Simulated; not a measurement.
All-electron atom: the meitnerium ion Mt4+ in [Rn] 5f14 6d5.

Calculated with a radial shooting solver on a logarithmic mesh with Libxc functionals: Dirac Kohn-Sham, PBE, spin-unpolarised, spherical densities, finite nucleus; open shells are shared between the two j in proportion to 2j + 1; Fermi nuclear charge, rms radius 6.02 fm (estimated from 0.836 A^(1/3) + 0.57 fm).

Energy parts (hartree):
total: -43946.5862
kinetic: 60888.5582
electron-nucleus: -119831.1762
Hartree: 15659.6180
exchange-correlation: -663.5862

Orbitals (lengths in bohr, moments of r in powers of bohr; <r^-3> diverges for s and p1/2; r(max) is where P^2 peaks):
orbital  occ.  eigenvalue (hartree)  <r^-3>       <r^4>    r(max)      <r>
1s1/2       2             -6534.998       -   7.436e-08  0.005677  0.01035
2s1/2       2             -1311.249       -   9.092e-06   0.03651  0.04245
2p1/2       2             -1276.201       -   4.808e-06   0.02424  0.03319
2p3/2       4             -934.5802   66680  0.00001328   0.03572  0.04605
3s1/2       2             -349.5335       -   0.0003261    0.1047   0.1121
3p1/2       2             -332.4629       -   0.0002646   0.09546   0.1038
3p3/2       4             -250.4018   17880   0.0005503    0.1178   0.1267
3d3/2       4             -223.5475    3234   0.0003331   0.08923   0.1082
3d5/2       6             -209.0390    2204   0.0004025   0.09476   0.1145
4s1/2       2             -99.19723       -    0.006167    0.2319   0.2407
4p1/2       2             -90.91368       -    0.005975    0.2262   0.2364
4p3/2       4             -67.80225    5171     0.01125    0.2673   0.2786
4d3/2       4             -54.85557   909.9     0.01078    0.2533   0.2703
4d5/2       6             -51.01365   598.5     0.01259    0.2641   0.2818
4f5/2       6             -33.99248   161.2     0.01059    0.2168   0.2615
4f7/2       8             -32.87565   146.8     0.01139    0.2214   0.2669
5s1/2       2             -26.02295       -     0.09200    0.4640   0.4794
5p1/2       2             -22.38438       -      0.1016    0.4693   0.4885
5p3/2       4             -15.93076    1435      0.1918    0.5476   0.5730
5d3/2       4             -10.61883   225.2      0.2634    0.5689   0.6108
5d5/2       6              -9.69078   144.9      0.3120    0.5917   0.6370
5f5/2       6              -3.52934   27.19      0.8080    0.6489   0.7656
5f7/2       8              -3.34808   24.23      0.8971    0.6622   0.7845
6s1/2       2              -5.69215       -       1.745    0.9343   1.0000
6p1/2       2              -4.44203       -       2.401    0.9872    1.075
6p3/2       4              -3.18774   262.0       5.199     1.184    1.303
6d3/2       2              -1.76149   26.98       14.77     1.432    1.656
6d5/2       3              -1.65308   16.76       18.03     1.506    1.743

The highest occupied level is 6d5/2 at -44.983 eV. Summed over all electrons, <r^2> = 48.68 bohr^2, which gives a Langevin (diamagnetic) susceptibility term of -38.6 x 10^-6 cm^3/mol.

The run behind this took 0.28 s (wall time) on one thread (processor not recorded).
